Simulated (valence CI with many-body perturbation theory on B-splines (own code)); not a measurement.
# Ra XLIX: magnetic and hyperfine properties of the levels

Computed by relativistic CI+MBPT: four valence electrons over a frozen Dirac-Fock core [Kr], radial functions for each j: 9 s, 9 p, 10 d, 8 f, 5 g, 3 h, 1 i, with the one-electron correlation potential Σ1 (screened to all orders), the two-electron term Σ2, the three-electron term Σ3, Breit, model QED; selected single and double excitations, second order for the rest (own B-spline code, finite nucleus).

The last digits are not significant, and no measured levels were compared; by estimate large intervals hold to a few tenths of a per cent, small ones and those within an open d or f shell to about a per cent. The list stops below the first excitations out of the core. Only levels of the ground parity were solved; by the run's estimate the other parity begins above the list, which can be wrong where configurations are misplaced.

A/g_I is the dipole constant over the nuclear g factor μ/I (μ in nuclear magnetons, uniformly magnetised nucleus), B/Q the quadrupole constant per barn. Both hold the static response of the core; the bare values leave it out. Large factors of s and p1/2 electrons are usually good to 5 to 10 %; those of open d and f shells near neutrality can be off by tens of per cent, and small factors of p3/2, d and f electrons come from cancelling terms and can be off by a factor of two or in sign, in half-filled shells by more. B is blank for J = 1/2, where it vanishes, and for nearly pure S terms. Energies count from the lowest level. Levels with J = 0 are left out.

Levels are named by their leading jj configuration (3d3/2^4 stands for four electrons in 3d with j = 3/2), which in mixed levels can hold well under half, so a name can repeat and another be missing. Letters in brackets count levels of one name in rising energy.

```csv
Level,E (cm⁻¹),g,A/g_I (MHz),A/g_I bare,B/Q (MHz/b),B/Q bare
(4d3/2^3 4d5/2) J=1,334080,1.495,-6020,-4130,9730,9340
(4d3/2^3 4d5/2) J=4,385400,1.058,33100,33000,1960,1560
(4d3/2^3 4d5/2) J=2,396730,1.186,22200,22700,35500,34400
(4d3/2^3 4d5/2) J=3,409030,1.104,29800,29900,28400,27400
(4d3/2^2 4d5/2^2) J=2 [a],703640,1.318,5840,6920,18300,17700
(4d3/2^2 4d5/2^2) J=4 [a],718350,1.140,26000,26300,-14400,-14200
(4d3/2^2 4d5/2^2) J=3 [a],723460,1.190,20100,20600,5180,4970
(4d3/2^2 4d5/2^2) J=5,741410,1.083,29600,29700,27800,26700
(4d3/2^2 4d5/2^2) J=6,756090,1.068,31800,31700,35400,34100
(4d3/2^2 4d5/2^2) J=1,759330,1.047,36100,36000,5820,5580
(4d3/2^2 4d5/2^2) J=3 [b],771070,1.054,34500,34400,6160,5940
(4d3/2^2 4d5/2^2) J=4 [b],776580,1.033,34100,33900,-7030,-6660
(4d3/2^2 4d5/2^2) J=2 [b],781870,1.070,31300,31300,16600,16000
(4d3/2^2 4d5/2^2) J=2 [c],831920,0.969,42000,41500,-5660,-5540
(4d3/2^2 4d5/2^2) J=4 [c],851270,1.176,22700,23200,52700,50900
(4d3/2^2 4d5/2^2) J=2 [d],901610,1.096,30800,30900,-21400,-20600
(4d3/2 4d5/2^3) J=4 [a],1088700,1.177,20800,21200,-32500,-31600
(4d3/2 4d5/2^3) J=3 [a],1092500,1.220,14900,15500,4270,4260
(4d3/2 4d5/2^3) J=1 [a],1112500,1.041,27800,27600,13100,12600
(4d3/2 4d5/2^3) J=5,1120900,1.137,25400,25700,-20700,-20000
(4d3/2 4d5/2^3) J=6,1125000,1.085,29200,29200,41600,40400
(4d3/2 4d5/2^3) J=2 [a],1150900,1.059,33400,33300,25900,24900
(4d3/2 4d5/2^3) J=3 [b],1159200,1.087,29400,29500,6170,6170
(4d3/2 4d5/2^3) J=1 [b],1215300,1.393,5330,6760,-23000,-22100
(4d3/2 4d5/2^3) J=3 [c],1216900,1.057,32100,32000,43800,42200
(4d3/2 4d5/2^3) J=4 [b],1221100,1.051,32400,32300,40800,39600
(4d3/2 4d5/2^3) J=2 [b],1232900,1.117,27400,27600,-57400,-55500
```

The calculation behind this took 2.2 min on one thread of Arm Neoverse V1. The host was shared with other jobs.
